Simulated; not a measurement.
The numbers below are computed, except where a source is named.
All-electron atom: Cn I in [Rn] 5f14 6d10 7s2 (a chosen configuration; the ground configuration is not known). Code: a radial shooting solver on a logarithmic mesh with Libxc functionals. Model: scalar-relativistic Kohn-Sham, XLYP, spin-polarised, spherical densities, finite nucleus; Fermi nuclear charge, rms radius 6.07 fm (estimated from 0.836 A^(1/3) + 0.57 fm).

Local quantities along the radius. ELF = 1/(1 + alpha^2) is the electron localisation function; alpha = (tau - tau_W)/tau_unif compares the Pauli kinetic energy density with that of the uniform gas (summed over spins). tau is taken from the large components.

```
   r/bohr * ELF (the largest magnitude, 1, reaches the edge; | marks zero)
0.0009719 |                                                      *
 0.001328 |                                                      *
 0.001814 |                                                      *
 0.002478 |                                                      *
 0.003386 |                                                      *
 0.004625 |                                                     *
 0.006319 |                                                 *
 0.008633 |                                   *
  0.01179 |                   *
  0.01611 |                    *
  0.02201 |                                  *
  0.02983 |                                         *
  0.04075 |                                *
  0.05568 |                  *
  0.07606 |                               *
   0.1039 |                                    *
    0.142 |                  *
   0.1939 |                               *
   0.2649 |                                   *
    0.362 |               *
   0.4945 |                                 *
   0.6756 |                             *
   0.9229 |                       *
    1.251 |                             *
    1.709 |                            *
    2.334 |                        *
    3.189 |                 *
    4.357 |     *
    5.952 *
    8.132 *
```

On this mesh the ELF has minima near r = 0.014, 0.056, 0.14, 0.36, 0.92 bohr, which separate the shells, and maxima near 0.030 (0.76), 0.089 (0.69), 0.23 (0.70), 0.58 (0.64), 1.3 (0.55).

The run behind this took 0.37 s of wall time on one thread (processor not recorded).
